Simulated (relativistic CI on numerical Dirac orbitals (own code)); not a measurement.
## Level scheme of Cf22+

Method of calculation: Dirac-Coulomb-Breit CI, KLI orbitals optimised for each configuration, model QED (radiative potential, 1s self-energy scaled to tabulated hydrogen-like ionisation energies), unscaled Slater integrals (own radial code, finite nucleus).

Configuration list (outside the closed core [Kr] 4d10): 4f¹⁴5s²5p⁶5d⁸, 4f¹⁴5s²5p⁶5d⁷5f, 4f¹⁴5s²5p⁵5d⁹, 4f¹⁴5s²5p⁶5d⁷6s, 4f¹⁴5s²5p⁶5d⁷5g, 4f¹⁴5s5p⁶5d⁹, 4f¹⁴5s²5p⁵5d⁸5f, 4f¹⁴5s²5p⁶5d⁷6p, 4f¹⁴5s²5p⁶5d⁶5f6s, 4f¹⁴5s²5p⁶5d⁶6s6p, 4f¹⁴5s²5p⁶5d⁷6d, 4f¹⁴5s²5p⁵5d⁸5g, 4f¹⁴5s5p⁶5d⁸5f, 4f¹⁴5s²5p⁵5d⁸6s, 4f¹⁴5s²5p⁶5d⁷6f, 4f¹⁴5s²5p⁶5d⁷7p, 4f¹⁴5s²5p⁶5d⁷7f, 4f¹⁴5s²5p⁶5d⁷8p, 4f¹³5s²5p⁶5d⁹, 4f¹⁴5s²5p⁵5d⁸7s, 4f¹⁴5s²5p⁶5d⁶6s², 4f¹⁴5s²5p⁶5d⁵5f6s², 4f¹⁴5s²5p⁶5d⁵5g6s², 4f¹⁴5s²5p⁵5d⁶5f6s², 4f¹⁴5p⁶5d¹⁰, 4f¹⁴5p⁵5d¹⁰5f, 4f¹⁴5p⁶5d⁹6s, 4f¹⁴5p⁵5d¹⁰6s, 4f¹⁴5p⁵5d⁹5f6s. Double excitations out of closed p, d and f shells are left out; levels of such configurations are missing from the list, as are those of other unlisted configurations, and high levels can miss mixing partners. These lack a partner that the ground configuration has and come out too high: 4f¹⁴5s²5p⁵5d⁸5g, 4f¹⁴5s²5p⁵5d⁸7s.

The lowest level is 4f¹⁴5s²5p⁶5d⁸ ³F4, with 87 % of that term; Hund's rules for 4f¹⁴5s²5p⁶5d⁸ give ³F with J = 4, in agreement.

```tsv
No.	Configuration	Term	J	E (cm⁻¹)	%	Next component (%)	Landé g	jj configuration (%)
1	4f¹⁴5s²5p⁶5d⁸	³F	4	0	87	13 ¹G	1.216	5d5/2^4 (98)
2	4f¹⁴5s²5p⁶5d⁸	¹D	2	18225	48	42 ³P	1.177	5d5/2^4 (99)
3	4f¹⁴5s²5p⁶5d⁸	³P	0	61428	56	44 ¹S		5d5/2^4 (97)
4	4f¹⁴5s²5p⁶5d⁸	³F	3	116172	99	1 4f¹⁴5s²5p⁵5d⁸5f ³F	1.081	5d3/2^3 5d5/2^5 (99)
5	4f¹⁴5s²5p⁶5d⁸	³P	2	134745	50	32 ³F	1.143	5d3/2^3 5d5/2^5 (98)
6	4f¹⁴5s²5p⁶5d⁸	³P	1	142773	99	1 4f¹⁴5s²5p⁵5d⁸5f ³P	1.499	5d3/2^3 5d5/2^5 (99)
7	4f¹⁴5s²5p⁶5d⁸	¹G	4	146413	87	13 ³F	1.030	5d3/2^3 5d5/2^5 (98)
8	4f¹⁴5s²5p⁶5d⁸	³F	2	247789	58	34 ¹D	0.840	5d3/2^2 5d5/2^6 (99)
9	4f¹⁴5s²5p⁶5d⁸	¹S	0	302050	56	44 ³P		5d3/2^2 5d5/2^6 (97)
10	4f¹⁴5s²5p⁶5d⁷6s	⁵F	5	1070484	63	32 ³G	1.317	5d5/2^3 6s (97)
11	4f¹⁴5s²5p⁵5d⁹	¹D°	2	1070768	41	29 ³P°	1.170	5p3/2^3 5d5/2^5 (77)
12	4f¹⁴5s²5p⁵5d⁹	³F°	4	1072444	87	11 4f¹⁴5s²5p⁶5d⁷5f ³F°	1.248	5p3/2^3 5d5/2^5 (87)
13	4f¹⁴5s²5p⁵5d⁹	³D°	3	1078135	48	25 4f¹⁴5s²5p⁶5d⁷5f ³D°	1.288	5p3/2^3 5d5/2^5 (58)
14	4f¹⁴5s²5p⁶5d⁷6s	³F	4	1087050	43	18 ³G	1.152	5d5/2^3 6s (98)
15	4f¹⁴5s²5p⁶5d⁷6s	³P	2	1101205	51	19 ⁵P	1.436	5d5/2^3 6s (98)
16	4f¹⁴5s²5p⁶5d⁷6s	³P	1	1107413	30	30 ³D	0.994	5d5/2^3 6s (98)
17	4f¹⁴5s²5p⁶5d⁷5f	³G°	4	1108764	27	21 ⁵G°	1.134	5d5/2^3 5f5/2 (94)
18	4f¹⁴5s²5p⁶5d⁷5f	⁵G°	5	1109925	38	21 ³G°	1.206	5d5/2^3 5f5/2 (83)
19	4f¹⁴5s²5p⁶5d⁷6s	³D	3	1113229	48	27 ⁵P	1.376	5d5/2^3 6s (95)
20	4f¹⁴5s²5p⁶5d⁷5f	⁵P°	2	1119551	26	26 ³P°	1.626	5d5/2^3 5f5/2 (90)
21	4f¹⁴5s²5p⁶5d⁷5f	³D°	1	1119958	29	19 4f¹⁴5s²5p⁵5d⁹ ¹P°	0.963	5d5/2^3 5f5/2 (54)
22	4f¹⁴5s²5p⁶5d⁷5f	⁵G°	6	1120064	40	23 ⁵H°	1.218	5d5/2^3 5f5/2 (60)
23	4f¹⁴5s²5p⁶5d⁷6s	¹D	2	1123036	27	22 ³D	1.092	5d5/2^3 6s (95)
24	4f¹⁴5s²5p⁶5d⁷5f	³F°	3	1127118	25	16 ⁵F°	1.144	5d5/2^3 5f5/2 (65)
25	4f¹⁴5s²5p⁶5d⁷5f	³F°	2	1127686	46	20 ³D°	0.864	5d5/2^3 5f5/2 (89)
26	4f¹⁴5s²5p⁶5d⁷5f	³I°	7	1128544	28	22 ⁵I°	1.127	5d5/2^3 5f5/2 (86)
27	4f¹⁴5s²5p⁶5d⁷5f	³G°	4	1136783	30	20 ¹G°	1.081	5d5/2^3 5f5/2 (86)
28	4f¹⁴5s²5p⁶5d⁷5f	³F°	3	1141806	37	20 ³G°	1.072	5d5/2^3 5f5/2 (83)
29	4f¹⁴5s²5p⁶5d⁷5f	⁵I°	8	1142230	59	35 ³K°	1.190	5d5/2^3 5f7/2 (98)
30	4f¹⁴5s²5p⁶5d⁷5f	³H°	6	1142508	42	17 ¹I°	1.114	5d5/2^3 5f7/2 (61)
```

Energies count from the lowest computed level; ° marks odd parity. Filled j subshells are mostly left out of the jj labels.

The mean weight of the leading LS term, summed over parents, in these 30 levels is 50 %, and that of the leading jj configuration (from the same eigenvectors) 88 %, so jj coupling describes them better and the LS labels are nominal.

At this charge energies of transitions that change n are usually good to better than 1 %, and those within a shell (Δn = 0) to a few per cent. Terms inside the open d or f shell come out 10 to 20 % too wide with unscaled integrals.

LS names give the leading component of a level, which can be under half, so a name can repeat, a term be missing and a line seem to break the LS rules.

The run behind this took 13 s of wall time on one thread of AMD EPYC 7R43 (Zen 3). The host was shared, so the time is rough.
